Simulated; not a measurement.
Reactions of CH7NOSi, SMILES `N[SiH2]CO`.

Calculated with an electronic-structure code (gas phase, PBE0-D4/def2-TZVP geometries, no zero-point term in ΔE). CBS: MP2 limit from def2 TZ/QZ plus the TZ coupled-cluster correction, frozen cores. This one scheme is used for every species. Functionals use def2-TZVPP. def2 core potentials past Kr. For As, Ge, Sb outer-core shells are correlated without core-valence functions, which leaves a few kJ/mol of doubt a bond. Scalar relativity is left out up to krypton. One conformer a species, not always the lowest.

```json
{"reaction": "`N[SiH2]CO` → `NCO[SiH3]`", "ωB97X-V (kJ/mol)": "-16", "CCSD/CBS(def2) (kJ/mol)": "-13", "CCSD(T)/CBS(def2) (kJ/mol)": "-12"}
{"reaction": "`N[SiH2]CO` + `BN` → `BN[SiH2]CO` + NH₃", "ωB97X-V (kJ/mol)": "13", "CCSD/CBS(def2) (kJ/mol)": "9", "CCSD(T)/CBS(def2) (kJ/mol)": "9"}
{"reaction": "`N[SiH2]CO` + `N[SiH](O)S` → `N[SiH2]S[SiH](N)O` + CH₃OH", "ωB97X-V (kJ/mol)": "-95", "CCSD/CBS(def2) (kJ/mol)": "-97", "CCSD(T)/CBS(def2) (kJ/mol)": "-100"}
{"reaction": "`N[SiH2]CO` + `B[AsH2]` → `B[AsH]CO` + `N[SiH3]`", "ωB97X-V (kJ/mol)": "27", "CCSD/CBS(def2) (kJ/mol)": "25", "CCSD(T)/CBS(def2) (kJ/mol)": "25"}
{"reaction": "`N[SiH2]CO` + `N[SiH](O)F` → `N[SiH2]O[SiH](N)F` + CH₃OH", "ωB97X-V (kJ/mol)": "-136", "CCSD/CBS(def2) (kJ/mol)": "-142", "CCSD(T)/CBS(def2) (kJ/mol)": "-139"}
{"reaction": "`N[SiH2]CO` + `C=N` → `C=N[SiH2]N` + CH₃OH", "ωB97X-V (kJ/mol)": "-56", "CCSD/CBS(def2) (kJ/mol)": "-60", "CCSD(T)/CBS(def2) (kJ/mol)": "-58"}
{"reaction": "`N[SiH2]CO` + `[SbH3]` → `OC[SiH2][SbH2]` + NH₃", "ωB97X-V (kJ/mol)": "19", "CCSD/CBS(def2) (kJ/mol)": "12", "CCSD(T)/CBS(def2) (kJ/mol)": "9"}
{"reaction": "`N[SiH2]CO` + `N[SiH](N)Cl` → `N[SiH2]N[SiH](N)Cl` + CH₃OH", "ωB97X-V (kJ/mol)": "-83", "CCSD/CBS(def2) (kJ/mol)": "-88", "CCSD(T)/CBS(def2) (kJ/mol)": "-87"}
{"reaction": "`N[SiH2]CO` + `[SH][GeH3]` → `N[SiH2][S][GeH3]` + CH₃OH", "ωB97X-V (kJ/mol)": "-80", "CCSD/CBS(def2) (kJ/mol)": "-86", "CCSD(T)/CBS(def2) (kJ/mol)": "-86"}
{"reaction": "`N[SiH2]CO` + `N=C=O` → `O=C=NCO` + `N[SiH3]`", "ωB97X-V (kJ/mol)": "31", "CCSD/CBS(def2) (kJ/mol)": "34", "CCSD(T)/CBS(def2) (kJ/mol)": "36"}
```

Largest T1 diagnostic: 0.018, for `N=C=O`.

Wall times of runs on species here (4 to 14 atoms): PBE0-D4/def2-TZVPP single point (23 runs), 0.35 to 15 s each on 2 to 4 threads, plus one NVIDIA H100 GPU for 3 of the runs; wB97X-V/def2-TZVPP single point (23 runs), 1.1 to 20 s each on 2 to 4 threads, plus one NVIDIA H100 GPU for 3 of the runs; PBE0-D4/def2-TZVP relaxation (23 runs), 1.9 s to 3.9 min each on 2 to 4 threads, plus one NVIDIA H100 GPU for 3 of the runs; PBE0-D4/def2-TZVP vibrational analysis (18 runs), 3.5 s to 6.4 min each on 2 to 4 threads. They ran on various AMD EPYC, Arm Neoverse and Intel Xeon processors (where recorded). Some hosts and some GPUs were shared with other jobs. The program was a development build.
